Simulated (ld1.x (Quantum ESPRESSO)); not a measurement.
Pseudopotential generation for N (Z = 7): PAW, LDA (PZ), scalar-relativistic.

ld1.x (Quantum ESPRESSO) 7.5 was run on this input:

```
&input
   title='N', zed=7., rel=1, dft='PZ', iswitch=3,
   config='[He] 2s2 2p2.75 3d-2',
   nld=3, rlderiv=2.55, eminld=-4.0, emaxld=5.0, deld=0.02
 /
 &inputp
   pseudotype=3, lpaw=.true., tm=.true., lloc=-1, rcloc=0.80,
   nlcc=.false.,
   which_augfun='PSQ', rmatch_augfun=0.65,
   file_pseudopw='N.UPF', file_wfcaegen='ae.wfc', file_wfcncgen='nc.wfc', file_beta='beta', file_chi='chi', file_wfcusgen='us.wfc'
 /
5
2S  1  0   2.00   0.00  0.70  0.85  0.0
2S  1  0   0.00   3.45  0.70  0.85  0.0
2P  2  1   2.75   0.00  1.70  2.35  0.0
2P  2  1   0.00   0.55  1.70  2.35  0.0
3D  3  2  -2.00  -0.15  1.50  1.85  0.0
 &test
   configts(1)='2s2 2p2.75'
 /
```

Command:

```bash
ld1.x < N.in > N.out
```

The program printed (shortened: banner, matrices, multipoles, cross overlaps and the repeated all-electron block are left out):

```
Program LD1 v.7.5

     !!!!!!!!!!!!!!!!!!! WARNING !!!!!!!!!!!!!!!!!!!!!!!
     Message from routine ld1_readin:
     US requires at least two energies per channel 3D
     !!!!!!!!!!!!!!!!!!!!!!!!!!!!!!!!!!!!!!!!!!!!!!!!!!!
     --------------------------- All-electron run ----------------------------

     N
     scalar relativistic calculation

     atomic number is  7.00
     dft =PZ   lsd =0 sic =0 latt =0  beta=0.20 tr2=1.0E-14
     Exchange-correlation= PZ
                           (   1   1   0   0   0   0   0)
     mesh =1085 r(mesh) =  99.89202 a.u. xmin = -7.00 dx = 0.01250
     1 Ry =  13.60569312 eV, c = 137.03599908

     n l     nl                  e(Ry)          e(Ha)          e(eV)
     1 0     1S 1( 2.00)       -28.3142       -14.1571      -385.2350
     2 0     2S 1( 2.00)        -1.5854        -0.7927       -21.5705
     2 1     2P 1( 2.75)        -0.7566        -0.3783       -10.2942

     final scf error:  7.0E-15 reached in  22 iterations

     Etot =    -107.946954 Ry,     -53.973477 Ha,   -1468.693134 eV

     Ekin =     107.487445 Ry,      53.743722 Ha,    1462.441187 eV
     Encl =    -253.234980 Ry,    -126.617490 Ha,   -3445.437419 eV
     Eh   =      49.912356 Ry,      24.956178 Ha,     679.092201 eV
     Exc  =     -12.111776 Ry,      -6.055888 Ha,    -164.789102 eV

     normalization and overlap integrals

     s(1S/1S) =  1.000000  <r> =   0.2312  <r2> =    0.0723  r(max) =   0.1483
     s(2S/2S) =  1.000000  <r> =   1.3105  <r2> =    2.0803  r(max) =   1.0167
     s(2P/2P) =  1.000000  <r> =   1.4189  <r2> =    2.6266  r(max) =   0.9551

     ------------------------ End of All-electron run ------------------------

     --------------------- Generating PAW atomic setup --------------------

      Generating local potential from pseudized AE potential:
      Matching radius rcloc =   0.8000

      Local pseudo, rcloc= 0.802 Estimated cut-off energy=    36.84 Ry

      Computing core charge for PAW:

       r > 0.41 : true rho core
       r < 0.41 : rho core = a sin(br)/r    a=   7.87  b=   6.24

      Integrated core pseudo-charge :   0.75
      Wfc-us  2S rcutus= 0.843  Estimated cut-off energy=    59.90 Ry
      Wfc-us  2S rcutus= 0.843  Estimated cut-off energy=    68.13 Ry
      Wfc-us  2P rcutus= 2.349  Estimated cut-off energy=    14.72 Ry
      Wfc-us  2P rcutus= 2.349  Estimated cut-off energy=    29.24 Ry
      Wfc-us  3D rcutus= 1.830  Estimated cut-off energy=    30.36 Ry

     Required augmentation: PSQ   radius:    0.650000

     Q pseudized with Bessel functions
     Expected ecutrho=    1025.1109 due to l1=  1   l2=  2

     Estimated PAW energy =  -26.607979 Ryd

     ------------------- End of pseudopotential generation -------------------

     Computing logarithmic derivative in   2.54813
     Computing logarithmic derivative in   2.54813
     Computing the partial wave expansion
     R is outside the sphere for l=    0 j= 0.00
     R is outside the sphere for l=    0 j= 0.00
     R is outside the sphere for l=    1 j= 0.00
     R is outside the sphere for l=    1 j= 0.00
     R is outside the sphere for l=    2 j= 0.00

     ---------------------- Testing the pseudopotential ----------------------

     N
     scalar relativistic calculation

     atomic number is  7.00   valence charge is  5.00
     dft = SLA  PZ   NOGX NOGC   lsd =0 sic =0 latt =0  beta=0.20 tr2=1.0E-14
     mesh =1085 r(mesh) =  99.89202 xmin = -7.00 dx = 0.01250

     n l     nl             e AE (Ry)        e PS (Ry)    De AE-PS (Ry)
     1 0     2S   1( 2.00)       -1.58540       -1.58542        0.00002
     2 1     2P   1( 2.75)       -0.75661       -0.75661       -0.00000

     eps = 1.8E-15  iter =  4

     Etot =    -107.946954 Ry,     -53.973477 Ha,   -1468.693134 eV
     Etotps =   -26.608023 Ry,     -13.304012 Ha,    -362.020599 eV

     Ekin =      20.344850 Ry,      10.172425 Ha,     276.805790 eV
     Encl =     -49.987457 Ry,     -24.993729 Ha,    -680.114002 eV
     Ehrt =      15.146359 Ry,       7.573179 Ha,     206.076708 eV
     Ecxc =     -12.111775 Ry,      -6.055888 Ha,    -164.789095 eV

     ---------------------- End of pseudopotential test ----------------------
```

The ghost test of this file was not conclusive. Its overlap operator is not positive definite in a basis up to 400 Ry (lowest eigenvalue p -4.82, d -11.56), so the file is unfit for use: the generalised eigenproblem breaks down once the basis is large enough, and its test numbers describe a broken file.

Generation and configuration tests took about 0.69 s on one core of a shared server CPU.

Transferability test of the new file with ld1.x, input:

```
&input
   title='N', zed=7., rel=1, dft='PZ', iswitch=2,
   config='[He] 2s2 2p2.75 3d-2'
 /
 &test
   file_pseudo='N.UPF', nconf=10,
   configts(1)='2s2 2p2.75',
   configts(2)='2s2 2p3',
   configts(3)='2s2 2p2',
   configts(4)='2s2 2p1',
   configts(5)='2s0 2p5',
   configts(6)='2s2 2p3.3',
   configts(7)='2s1 2p4',
   configts(8)='2s2 2p0',
   configts(9)='2s2 2p2.75', lsdts(9)=1,
   configts(10)='2s2 2p3', lsdts(10)=1
 /
```

```bash
ld1.x < N.test.in > N.test.out
```

Pseudopotential blocks of its output, shortened (energy terms left out; the distinct warnings before each block abridged to one line each):

```
     ---------------------- Testing the pseudopotential ----------------------

     n l     nl             e AE (Ry)        e PS (Ry)    De AE-PS (Ry)
     1 0     2S   1( 2.00)       -1.58540       -1.58542        0.00002
     2 1     2P   1( 2.75)       -0.75661       -0.75661       -0.00000

     eps = 1.8E-15  iter =  4

     Etot =    -107.946954 Ry,     -53.973477 Ha,   -1468.693134 eV
     Etotps =   -26.608023 Ry,     -13.304012 Ha,    -362.020599 eV

     ---------------------- End of pseudopotential test ----------------------

          BEWARE! Errors in PS-KS equations
     Warning: n=1, l=0 expected 0 nodes, found 1
     Warning: n=2, l=1 expected 0 nodes, found 1
     ---------------------- Testing the pseudopotential ----------------------

     n l     nl             e AE (Ry)        e PS (Ry)    De AE-PS (Ry)
     1 0     2S   1( 2.00)       -1.35406       -1.43339        0.07932  !
     2 1     2P   1( 3.00)       -0.53227       -0.55475        0.02248  !

     eps = 3.6E-17  iter = 22

     Etot =    -108.107674 Ry,     -54.053837 Ha,   -1470.879842 eV
     Etotps =   -11.903007 Ry,      -5.951504 Ha,    -161.948666 eV
     dEtot_ae =      -0.160720 Ry
     dEtot_ps =      14.705016 Ry,   Delta E=     -14.865736 Ry

     ---------------------- End of pseudopotential test ----------------------
```

The test run then stopped with an error in new_paw_hamiltonian: “negative rho”.
